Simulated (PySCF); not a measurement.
## `CN(C)BO[Si](C)(C)C`: 4 charge schemes on one density

Compound: C₅H₁₆BNOSi.
Geometry (PBE0-D3(BJ)/def2-SVP, Å), atoms numbered from 1 in this order:
```xyz
25
C5H16BNOSi angstrom
C      2.7052   -1.1961    0.0716
N      2.3421    0.1938   -0.0276
C      3.4488    1.1019   -0.1604
B      1.0043    0.6305    0.0042
O     -0.0104   -0.2734    0.1348
Si    -1.6849   -0.1467    0.2084
C     -2.3633   -0.4743   -1.5063
C     -2.1823    1.5585    0.8057
C     -2.2518   -1.4610    1.4126
H      3.2615   -1.5326   -0.8230
H      3.3517   -1.3821    0.9494
H      1.7989   -1.8067    0.1699
H      4.0457    0.8870   -1.0667
H      4.1356    1.0367    0.7044
H      3.0823    2.1350   -0.2290
H      0.7866    1.8241   -0.0845
H     -3.4649   -0.4561   -1.5087
H     -2.0099    0.2867   -2.2198
H     -2.0381   -1.4602   -1.8734
H     -1.7470    1.7740    1.7941
H     -3.2781    1.6313    0.8946
H     -1.8456    2.3425    0.1103
H     -1.9259   -2.4601    1.0836
H     -1.8303   -1.2809    2.4139
H     -3.3497   -1.4732    1.5018
```

Density: PBE0/pcSseg-1 (PySCF); schemes: Mulliken, IAO, Hirshfeld and ESP-fitted. The structure is a single PBE0-D3(BJ)/def2-SVP conformer in the gas phase; no vibrational or solvent corrections.

Problem. What partial charge does each atom carry?

Solution. In e; atoms taken as equivalent share a row and are averaged (×n: the atom named and its like, n in all):

| atom | environment | Mulliken | IAO | Hirshfeld | ESP-fitted |
| --- | --- | --- | --- | --- | --- |
| C1/C3 | N-methyl carbon | -0.088 | -0.291 | -0.064 | -0.351 |
| N2 | boron-bound nitrogen | -0.640 | -0.244 | -0.117 | +0.059 |
| B4 | three-coordinate boron | +0.470 | +0.225 | +0.159 | +0.183 |
| O5 | boron-bound oxygen | -0.664 | -0.638 | -0.260 | -0.534 |
| Si6 | oxygen-bound silicon | +1.089 | +1.309 | +0.467 | +1.247 |
| C7/C8/C9 | Si-methyl carbon | -0.643 | -0.737 | -0.219 | -0.798 |
| H10 (×6) | methyl hydrogen | +0.112 | +0.135 | +0.039 | +0.116 |
| H16 | B–H hydrogen | -0.077 | -0.039 | -0.074 | -0.096 |
| H17 (×9) | methyl hydrogen | +0.140 | +0.152 | +0.042 | +0.171 |

Mean size of the charges over all atoms: ESP-fitted 0.298 e, IAO 0.297 e, Mulliken 0.279 e, Hirshfeld 0.099 e. Each set sums to the total charge, 0, to within 0.001 e. The IAO scheme projects the occupied orbitals on a minimal set of polarised atomic orbitals and counts the electrons in each atom's part of it.

Some averages cover members that differ in this geometry: C1/C3, ESP-fitted -0.423 to -0.280; H10 (×6), ESP-fitted +0.098 to +0.138; H10 (×6), IAO +0.126 to +0.158; H10 (×6), Mulliken +0.104 to +0.133 e.

Lowest charge. The schemes don't all agree: Mulliken O5 (-0.664); IAO C7/C8/C9 (-0.737); Hirshfeld O5 (-0.260); ESP-fitted C7/C8/C9 (-0.798).

Highest charge. All schemes agree: Mulliken Si6 (+1.089); IAO Si6 (+1.309); Hirshfeld Si6 (+0.467); ESP-fitted Si6 (+1.247).

Problem. Sum the charges by element, for elements with more than one atom.

Solution. 
```tsv
element	atoms	Mulliken	IAO	Hirshfeld	ESP-fitted
C	5	-2.106	-2.792	-0.785	-3.096
H	16	+1.851	+2.141	+0.535	+2.142
```

Problem. How many electrons does the IAO scheme count on C8?

Solution. Its own charge is -0.738 e, so Z − q = 6.738.

Problem. How closely do the schemes follow one another over all atoms?

Solution. Correlation coefficient and root-mean-square difference: IAO with ESP-fitted 0.98, 0.077 e; IAO with Hirshfeld 0.98, 0.279 e; Mulliken with Hirshfeld 0.98, 0.252 e; Mulliken with IAO 0.96, 0.123 e; Hirshfeld with ESP-fitted 0.94, 0.289 e; Mulliken with ESP-fitted 0.90, 0.184 e.

The PBE0/pcSseg-1 NMR shielding run behind this (25 atoms in its input) needed 1.7 min on one thread of Arm Neoverse N1, with a peak memory of 1.2 GiB. The host was shared with other jobs, which can slow a run.
